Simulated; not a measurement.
Gas-phase electronic energies from the program, PBE0-D4/def2-TZVP geometries. CCSD(T)/CBS adds triple-zeta CCSD(T) − MP2 to the extrapolated MP2 energy (def2 sets, frozen cores). Functionals use def2-TZVPP. Each species was taken in one conformer, which may not be the lowest.

Consider the redistribution: `C[CH2][AlH][CH2]C` + `SB(S)Cl` → `C[CH2][AlH][SH]` + `CCB(S)Cl`.

CCSD(T)/CBS gives -84.3 kJ/mol.

(1) Another level gave -92.7 kJ/mol. Which?
A. B2PLYP/def2-TZVPP
B. HF/def2-TZVPP
C. BHLYP/def2-TZVPP
D. BLYP-D4/def2-TZVPP

Largest T1 diagnostic among the species: 0.013.

Answers

(1) B. HF/def2-TZVPP -92.7, B2PLYP -81.4, BHLYP -85.8, BLYP-D4 -75.3 kJ/mol.

At CCSD(T), def2-SVP lies +5.5 kJ/mol from the extrapolated value and def2-TZVPP +0.9 kJ/mol. Leaving LDA and LC-ωPBE aside and taking each functional with its dispersion term where it has one, the values, not all of them listed here, spread over 11.2 kJ/mol, from BHLYP-D4 to revPBE-D4. From BLYP to BHLYP (50 % exact exchange), in def2-TZVPP and without D4, ΔE moves by −9.8 kJ/mol.

CCSD(T)/CBS has its own doubt, a few kJ/mol and more with outer-core shells, so smaller differences from it don't rank the levels.

Wall times of runs on species here (6 to 16 atoms): revPBE-D4/def2-TZVPP single point (4 runs), 1.1 to 5.5 s each; PBE0-D4/def2-TZVP vibrational analysis (4 runs), 47 s to 6.4 min each. They ran on 2 to 4 threads of Arm Neoverse V1 (where recorded). Some hosts were shared with other jobs. The program was a development build.
